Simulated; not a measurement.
Relaxation of C12H15Nb⁻, that is NbCp2Me(CH2) with one electron more (charge -1, doublet) with UKS PBE-D4/def2-SVP.

Positions (Å) and forces (eV/Å) at steps 11, 12, 13, 14, 15, 16, 17, 18, 19, 20, 21 of 23:

```xyz
28
step=11 energy=-14214.3593 eV
Nb    0.088   -0.112   -0.004   -0.035    0.005    0.049
C    -1.652   -0.711    1.450    0.002   -0.005    0.005
C    -1.393    0.658    1.809    0.022    0.011    0.008
C    -0.069    0.702    2.348    0.000   -0.027   -0.011
C     0.474   -0.612    2.353   -0.023    0.052    0.010
C    -0.500   -1.516    1.800   -0.009   -0.037   -0.028
H    -2.603   -1.100    1.068    0.013   -0.007    0.005
H    -2.068    1.513    1.678    0.006   -0.007   -0.005
H     0.464    1.609    2.657   -0.013    0.002   -0.002
H     1.482   -0.879    2.684   -0.002    0.006   -0.005
H    -0.414   -2.607    1.736    0.003    0.019    0.005
C     0.317   -0.557   -2.437   -0.027   -0.010    0.031
C    -0.017    0.814   -2.310    0.049    0.028   -0.004
C    -1.309    0.920   -1.693    0.017   -0.006    0.004
C    -1.784   -0.421   -1.469   -0.005   -0.007   -0.004
C    -0.763   -1.343   -1.915    0.020   -0.017   -0.014
H     1.275   -0.952   -2.799   -0.065    0.026    0.021
H     0.630    1.658   -2.583   -0.050   -0.056    0.024
H    -1.847    1.850   -1.470    0.042   -0.047   -0.023
H    -2.779   -0.695   -1.095    0.057    0.022   -0.020
H    -0.808   -2.439   -1.886   -0.001    0.067    0.007
C     1.396    1.780    0.035    0.022    0.049    0.002
H     2.136    1.751   -0.798   -0.034   -0.002    0.051
H     1.998    1.836    0.969   -0.030   -0.008   -0.059
H     0.817    2.733   -0.058    0.023   -0.039    0.010
C     1.931   -1.098   -0.015    0.091   -0.010   -0.108
H     2.768   -0.853   -0.717   -0.059   -0.014    0.039
H     2.232   -1.928    0.663   -0.016    0.009    0.011
28
step=12 energy=-14214.3631 eV
Nb    0.094   -0.114   -0.002   -0.054    0.016   -0.021
C    -1.640   -0.745    1.448    0.026    0.005    0.017
C    -1.414    0.631    1.808    0.041   -0.015    0.022
C    -0.089    0.707    2.343   -0.016   -0.041    0.001
C     0.484   -0.596    2.352   -0.031    0.022    0.002
C    -0.470   -1.524    1.800   -0.018    0.015   -0.013
H    -2.580   -1.156    1.060    0.026    0.000    0.015
H    -2.106    1.471    1.669    0.020   -0.022   -0.004
H     0.422    1.626    2.653   -0.027   -0.020   -0.013
H     1.498   -0.839    2.684   -0.017    0.008   -0.011
H    -0.361   -2.613    1.739    0.004    0.034    0.005
C     0.301   -0.591   -2.438    0.012   -0.020    0.002
C     0.017    0.792   -2.313    0.061    0.038   -0.007
C    -1.269    0.945   -1.691   -0.001    0.003    0.013
C    -1.790   -0.378   -1.462   -0.012   -0.024   -0.001
C    -0.800   -1.336   -1.908   -0.016   -0.031   -0.009
H     1.244   -1.021   -2.801   -0.082    0.040    0.026
H     0.692    1.611   -2.595   -0.065   -0.070    0.030
H    -1.777    1.895   -1.475    0.048   -0.068   -0.023
H    -2.791   -0.618   -1.080    0.075    0.026   -0.033
H    -0.879   -2.430   -1.867    0.003    0.086    0.004
C     1.377    1.794    0.048    0.043    0.035    0.017
H     2.129    1.776   -0.773   -0.023   -0.004    0.024
H     1.967    1.855    0.989   -0.010   -0.001   -0.038
H     0.789    2.741   -0.049    0.016   -0.042    0.007
C     1.936   -1.099   -0.038    0.091   -0.018   -0.013
H     2.772   -0.850   -0.738   -0.053   -0.007    0.013
H     2.244   -1.933    0.637   -0.041    0.056   -0.013
28
step=13 energy=-14214.3661 eV
Nb    0.090   -0.110   -0.002    0.002    0.027   -0.031
C    -1.629   -0.783    1.450    0.018    0.007    0.009
C    -1.438    0.599    1.812    0.039   -0.015    0.015
C    -0.116    0.710    2.341   -0.009   -0.005    0.002
C     0.492   -0.577    2.351   -0.023   -0.020   -0.010
C    -0.438   -1.531    1.800   -0.019    0.045   -0.003
H    -2.557   -1.219    1.059    0.046    0.015    0.017
H    -2.150    1.423    1.667    0.034   -0.044    0.004
H     0.371    1.643    2.652   -0.039   -0.049   -0.025
H     1.515   -0.793    2.678   -0.047    0.013   -0.020
H    -0.302   -2.619    1.740    0.000    0.056    0.004
C     0.284   -0.625   -2.439    0.032   -0.044    0.000
C     0.052    0.768   -2.317    0.052    0.036   -0.005
C    -1.230    0.968   -1.694   -0.013    0.038    0.023
C    -1.797   -0.336   -1.463   -0.032   -0.034    0.019
C    -0.840   -1.329   -1.906   -0.010   -0.025   -0.011
H     1.211   -1.091   -2.801   -0.105    0.057    0.037
H     0.756    1.562   -2.603   -0.082   -0.089    0.037
H    -1.707    1.937   -1.488    0.053   -0.099   -0.029
H    -2.805   -0.540   -1.076    0.099    0.028   -0.039
H    -0.953   -2.420   -1.851    0.008    0.110    0.000
C     1.372    1.800    0.066   -0.006    0.036    0.007
H     2.123    1.794   -0.755   -0.014   -0.007    0.000
H     1.962    1.857    1.005   -0.001   -0.010    0.001
H     0.779    2.744   -0.022    0.008   -0.013   -0.001
C     1.938   -1.081   -0.055    0.114   -0.117    0.021
H     2.756   -0.856   -0.785   -0.052    0.017    0.036
H     2.262   -1.897    0.636   -0.053    0.089   -0.056
28
step=14 energy=-14214.3677 eV
Nb    0.090   -0.107   -0.007   -0.005   -0.027    0.077
C    -1.623   -0.791    1.446   -0.021   -0.009   -0.010
C    -1.443    0.591    1.810   -0.001    0.010   -0.001
C    -0.122    0.710    2.338    0.013    0.037    0.008
C     0.495   -0.572    2.345    0.032   -0.037    0.000
C    -0.429   -1.531    1.794   -0.016    0.002    0.000
H    -2.548   -1.234    1.054    0.042    0.016    0.017
H    -2.160    1.410    1.664    0.030   -0.040    0.004
H     0.358    1.647    2.648   -0.035   -0.047   -0.019
H     1.520   -0.780    2.671   -0.049    0.012   -0.015
H    -0.284   -2.617    1.734   -0.001    0.050    0.001
C     0.275   -0.639   -2.440    0.050   -0.054   -0.029
C     0.061    0.756   -2.318    0.066    0.041   -0.030
C    -1.218    0.972   -1.694   -0.045    0.076    0.022
C    -1.800   -0.324   -1.461   -0.056   -0.022    0.013
C    -0.856   -1.328   -1.904    0.003   -0.033   -0.019
H     1.195   -1.116   -2.802   -0.088    0.048    0.035
H     0.773    1.541   -2.606   -0.067   -0.075    0.029
H    -1.683    1.947   -1.493    0.043   -0.086   -0.025
H    -2.809   -0.515   -1.071    0.086    0.024   -0.033
H    -0.980   -2.418   -1.844    0.010    0.091    0.002
C     1.367    1.805    0.077    0.006    0.013   -0.018
H     2.114    1.804   -0.748   -0.006    0.005   -0.005
H     1.963    1.852    1.013    0.002   -0.008    0.003
H     0.775    2.749    0.000    0.000   -0.008   -0.003
C     1.938   -1.083   -0.065    0.102   -0.050    0.047
H     2.762   -0.846   -0.782   -0.047   -0.003    0.016
H     2.267   -1.883    0.643   -0.049    0.075   -0.068
28
step=15 energy=-14214.3693 eV
Nb    0.091   -0.107   -0.004    0.025    0.010   -0.007
C    -1.621   -0.802    1.444   -0.065   -0.018   -0.018
C    -1.449    0.579    1.811   -0.046    0.033   -0.011
C    -0.131    0.707    2.340    0.045    0.073    0.013
C     0.493   -0.570    2.346    0.078   -0.041    0.020
C    -0.423   -1.534    1.793    0.010   -0.058    0.008
H    -2.541   -1.250    1.050    0.028    0.012    0.010
H    -2.170    1.394    1.663    0.016   -0.024    0.003
H     0.341    1.647    2.650   -0.017   -0.028   -0.009
H     1.520   -0.772    2.670   -0.036    0.006   -0.006
H    -0.271   -2.618    1.731   -0.002    0.028    0.002
C     0.269   -0.654   -2.437    0.044   -0.049   -0.032
C     0.076    0.744   -2.316    0.057    0.018   -0.037
C    -1.200    0.979   -1.693   -0.066    0.067    0.035
C    -1.799   -0.309   -1.458   -0.060   -0.006   -0.002
C    -0.871   -1.325   -1.901    0.017   -0.029   -0.008
H     1.181   -1.143   -2.799   -0.051    0.027    0.024
H     0.797    1.518   -2.605   -0.041   -0.047    0.011
H    -1.653    1.959   -1.498    0.024   -0.053   -0.014
H    -2.810   -0.485   -1.067    0.053    0.014   -0.018
H    -1.008   -2.412   -1.835    0.005    0.050    0.001
C     1.361    1.811    0.075    0.013   -0.002    0.020
H     2.093    1.820   -0.762   -0.004    0.008    0.011
H     1.972    1.847    1.002   -0.001    0.002    0.004
H     0.765    2.754    0.019   -0.002   -0.008   -0.007
C     1.947   -1.071   -0.066    0.035   -0.029    0.032
H     2.765   -0.831   -0.788   -0.037   -0.004    0.017
H     2.275   -1.873    0.636   -0.022    0.048   -0.042
28
step=16 energy=-14214.3705 eV
Nb    0.092   -0.105   -0.004    0.048    0.009   -0.019
C    -1.615   -0.813    1.444   -0.058   -0.012   -0.019
C    -1.453    0.569    1.811   -0.052    0.029   -0.009
C    -0.135    0.706    2.337    0.035    0.055    0.019
C     0.497   -0.568    2.344    0.063   -0.030    0.015
C    -0.413   -1.537    1.792    0.021   -0.048    0.008
H    -2.532   -1.267    1.049    0.012    0.007    0.001
H    -2.178    1.379    1.662    0.004   -0.009    0.001
H     0.331    1.649    2.646   -0.007   -0.014    0.001
H     1.525   -0.763    2.667   -0.017    0.002   -0.001
H    -0.254   -2.619    1.730   -0.001    0.009   -0.001
C     0.260   -0.673   -2.439    0.014   -0.029   -0.016
C     0.088    0.728   -2.324    0.033   -0.005   -0.001
C    -1.184    0.985   -1.699   -0.051    0.028    0.022
C    -1.802   -0.293   -1.459   -0.027    0.007   -0.008
C    -0.888   -1.324   -1.898    0.016    0.003   -0.009
H     1.164   -1.177   -2.799   -0.020    0.009    0.012
H     0.820    1.489   -2.617   -0.007   -0.017    0.004
H    -1.623    1.972   -1.512    0.007   -0.024   -0.007
H    -2.813   -0.452   -1.067    0.023    0.004   -0.002
H    -1.039   -2.408   -1.823    0.000    0.016    0.000
C     1.354    1.818    0.090    0.001   -0.002    0.002
H     2.088    1.839   -0.745   -0.009    0.003    0.005
H     1.963    1.850    1.019   -0.002    0.006   -0.009
H     0.751    2.757    0.040    0.004   -0.003   -0.001
C     1.951   -1.060   -0.072   -0.012   -0.016    0.015
H     2.762   -0.820   -0.802   -0.018    0.001    0.013
H     2.282   -1.862    0.627    0.001    0.019   -0.016
28
step=17 energy=-14214.3714 eV
Nb    0.095   -0.102   -0.004    0.040   -0.010   -0.031
C    -1.609   -0.828    1.442   -0.014    0.004   -0.004
C    -1.458    0.555    1.813   -0.028    0.004   -0.002
C    -0.140    0.701    2.338    0.015    0.005    0.009
C     0.503   -0.568    2.343    0.008   -0.004    0.002
C    -0.401   -1.543    1.790    0.015    0.004    0.008
H    -2.520   -1.289    1.043   -0.001    0.003   -0.005
H    -2.189    1.358    1.663   -0.004    0.003    0.001
H     0.316    1.648    2.650    0.005   -0.001    0.004
H     1.532   -0.756    2.666   -0.001   -0.001    0.003
H    -0.233   -2.624    1.725    0.001   -0.006   -0.006
C     0.249   -0.697   -2.440   -0.030    0.007    0.011
C     0.107    0.709   -2.328   -0.019   -0.035    0.029
C    -1.162    0.995   -1.705   -0.012   -0.042   -0.004
C    -1.805   -0.270   -1.461    0.026    0.021   -0.026
C    -0.910   -1.321   -1.895    0.014    0.052   -0.006
H     1.143   -1.220   -2.795   -0.002   -0.001    0.004
H     0.853    1.454   -2.626    0.008   -0.002   -0.002
H    -1.584    1.991   -1.528    0.000   -0.007    0.001
H    -2.817   -0.408   -1.064    0.006   -0.003    0.005
H    -1.081   -2.401   -1.809   -0.004    0.001    0.000
C     1.344    1.830    0.099   -0.005   -0.005   -0.001
H     2.072    1.864   -0.741   -0.010    0.001    0.005
H     1.959    1.862    1.024   -0.004    0.006   -0.006
H     0.731    2.763    0.059    0.010   -0.002    0.003
C     1.954   -1.051   -0.076   -0.034    0.019    0.005
H     2.759   -0.807   -0.810    0.006    0.002    0.000
H     2.292   -1.846    0.625    0.015   -0.012    0.002
28
step=18 energy=-14214.3719 eV
Nb    0.099   -0.101   -0.005    0.031    0.003    0.006
C    -1.604   -0.836    1.438    0.016    0.010    0.005
C    -1.460    0.547    1.814   -0.010   -0.015   -0.004
C    -0.143    0.698    2.339    0.001   -0.031   -0.003
C     0.506   -0.569    2.342   -0.031    0.011   -0.007
C    -0.393   -1.547    1.785    0.013    0.022    0.012
H    -2.511   -1.299    1.035   -0.010    0.000   -0.004
H    -2.195    1.347    1.665   -0.008    0.011    0.000
H     0.308    1.646    2.655    0.013    0.008    0.006
H     1.535   -0.753    2.666    0.011   -0.003    0.004
H    -0.219   -2.626    1.717    0.000   -0.014   -0.005
C     0.240   -0.716   -2.440   -0.043    0.022    0.025
C     0.120    0.693   -2.331   -0.045   -0.036    0.028
C    -1.147    1.000   -1.709    0.015   -0.074   -0.016
C    -1.808   -0.255   -1.463    0.045    0.027   -0.041
C    -0.928   -1.320   -1.892    0.013    0.066   -0.001
H     1.127   -1.254   -2.791    0.005   -0.006   -0.001
H     0.878    1.425   -2.630    0.012    0.003   -0.006
H    -1.556    2.002   -1.539   -0.003    0.003    0.006
H    -2.820   -0.377   -1.061   -0.002   -0.006    0.006
H    -1.112   -2.397   -1.799   -0.005   -0.006    0.000
C     1.335    1.839    0.108   -0.001    0.000   -0.015
H     2.055    1.884   -0.738   -0.009    0.003    0.007
H     1.957    1.869    1.028   -0.006    0.003   -0.006
H     0.715    2.768    0.078    0.010   -0.004    0.005
C     1.961   -1.039   -0.077   -0.058    0.029   -0.012
H     2.760   -0.790   -0.814    0.021    0.003   -0.009
H     2.302   -1.837    0.618    0.025   -0.028    0.019
28
step=19 energy=-14214.3724 eV
Nb    0.104   -0.098   -0.005    0.013   -0.012    0.003
C    -1.600   -0.843    1.434    0.042    0.014    0.014
C    -1.462    0.538    1.817    0.008   -0.025   -0.002
C    -0.145    0.693    2.342   -0.016   -0.052   -0.014
C     0.509   -0.573    2.343   -0.056    0.024   -0.014
C    -0.387   -1.551    1.781    0.009    0.035    0.010
H    -2.504   -1.308    1.025   -0.014   -0.003   -0.003
H    -2.200    1.336    1.670   -0.009    0.014    0.000
H     0.302    1.640    2.663    0.017    0.012    0.006
H     1.536   -0.755    2.669    0.021   -0.005    0.004
H    -0.209   -2.629    1.706   -0.001   -0.015   -0.004
C     0.232   -0.738   -2.437   -0.045    0.029    0.026
C     0.134    0.674   -2.333   -0.053   -0.022    0.026
C    -1.131    1.003   -1.716    0.033   -0.083   -0.030
C    -1.811   -0.240   -1.467    0.052    0.029   -0.036
C    -0.945   -1.320   -1.888    0.006    0.061    0.005
H     1.111   -1.292   -2.783    0.003   -0.005   -0.003
H     0.904    1.392   -2.635    0.006    0.001   -0.005
H    -1.525    2.013   -1.553   -0.003    0.005    0.006
H    -2.824   -0.345   -1.061   -0.003   -0.008    0.004
H    -1.146   -2.393   -1.785   -0.004   -0.003    0.000
C     1.324    1.850    0.114    0.002    0.006   -0.015
H     2.035    1.910   -0.739   -0.012    0.001    0.012
H     1.956    1.878    1.028   -0.006    0.003   -0.004
H     0.697    2.775    0.099    0.011   -0.009    0.006
C     1.966   -1.027   -0.081   -0.055    0.043   -0.003
H     2.762   -0.766   -0.817    0.028   -0.002   -0.015
H     2.315   -1.825    0.609    0.024   -0.034    0.025
28
step=20 energy=-14214.3730 eV
Nb    0.112   -0.095   -0.006   -0.006    0.024    0.014
C    -1.594   -0.853    1.429    0.061    0.013    0.019
C    -1.463    0.526    1.822    0.019   -0.032   -0.006
C    -0.144    0.683    2.347   -0.026   -0.057   -0.018
C     0.513   -0.581    2.343   -0.072    0.034   -0.011
C    -0.378   -1.559    1.774    0.001    0.033    0.005
H    -2.494   -1.319    1.013   -0.013   -0.004    0.000
H    -2.203    1.322    1.677   -0.003    0.010    0.001
H     0.298    1.629    2.675    0.016    0.007    0.002
H     1.540   -0.762    2.671    0.021   -0.004    0.001
H    -0.195   -2.636    1.690   -0.003   -0.006    0.001
C     0.218   -0.769   -2.435   -0.022    0.015    0.026
C     0.155    0.646   -2.338   -0.039    0.010    0.018
C    -1.107    1.009   -1.729    0.054   -0.076   -0.034
C    -1.816   -0.216   -1.475    0.030    0.016   -0.019
C    -0.972   -1.317   -1.882   -0.004    0.029    0.012
H     1.086   -1.347   -2.772   -0.015    0.008    0.001
H     0.943    1.343   -2.644   -0.018   -0.016    0.003
H    -1.480    2.028   -1.576    0.005   -0.009    0.005
H    -2.828   -0.296   -1.062    0.011   -0.007   -0.006
H    -1.196   -2.385   -1.767    0.002    0.022   -0.004
C     1.306    1.867    0.123    0.013    0.025   -0.017
H     2.000    1.951   -0.743   -0.022   -0.005    0.026
H     1.954    1.891    1.025   -0.009    0.002   -0.008
H     0.666    2.785    0.133    0.013   -0.024    0.005
C     1.977   -1.003   -0.077   -0.030    0.008   -0.032
H     2.765   -0.737   -0.822    0.022    0.002    0.001
H     2.337   -1.805    0.605    0.015   -0.020    0.015
28
step=21 energy=-14214.3732 eV
Nb    0.119   -0.093   -0.008   -0.021   -0.031    0.054
C    -1.587   -0.860    1.423    0.042    0.004    0.011
C    -1.462    0.517    1.823    0.011   -0.022   -0.004
C    -0.144    0.676    2.347   -0.030   -0.020   -0.009
C     0.517   -0.586    2.341   -0.029    0.021   -0.005
C    -0.370   -1.563    1.769   -0.008    0.011   -0.006
H    -2.485   -1.327    1.004   -0.006   -0.002    0.001
H    -2.205    1.312    1.680    0.003    0.003    0.000
H     0.297    1.623    2.679    0.007   -0.003    0.002
H     1.544   -0.765    2.670    0.012   -0.003   -0.001
H    -0.183   -2.639    1.680   -0.005    0.005    0.001
C     0.206   -0.796   -2.432   -0.008    0.003    0.009
C     0.170    0.621   -2.344   -0.013    0.020    0.003
C    -1.087    1.012   -1.740    0.037   -0.038   -0.033
C    -1.819   -0.196   -1.482    0.009    0.012   -0.006
C    -0.994   -1.315   -1.876   -0.006    0.007   -0.002
H     1.064   -1.393   -2.763   -0.037    0.025    0.012
H     0.972    1.302   -2.655   -0.038   -0.030    0.014
H    -1.442    2.040   -1.595    0.012   -0.031   -0.001
H    -2.832   -0.256   -1.063    0.033   -0.003   -0.014
H    -1.238   -2.378   -1.749    0.011    0.048   -0.007
C     1.289    1.880    0.136    0.033    0.045   -0.044
H     1.970    1.985   -0.739   -0.032   -0.004    0.039
H     1.950    1.900    1.029   -0.009    0.002   -0.015
H     0.639    2.790    0.168    0.024   -0.040    0.005
C     1.983   -0.994   -0.085    0.015    0.045    0.001
H     2.777   -0.703   -0.815   -0.004   -0.023   -0.001
H     2.353   -1.794    0.596   -0.003   -0.001   -0.003
```

In the def2 sets Nb takes a core potential; there is no spin–orbit coupling. The highest occupied level of the relaxed charge -1 doublet lies above zero (up to 2.27 eV). By energy differences it is unbound by 0.51 eV (each at its own geometry, against the charge 0 singlet, at PBE0-D4/def2-TZVP) and held by the finite basis.

Timing: the PBE-D4/def2-SVP relaxation behind this (28 atoms in its input) took 93 s on one NVIDIA H100 GPU, with 2 threads of AMD EPYC 7R13. Launch command: `dft run in.yaml --threads 2 --pin off --events-out ev --progress --plain --max-ram 32768MiB --backend cuda --devices 0, --max-vram 18GiB`. The host and GPU were shared, so the time is rough. The program was a development build.
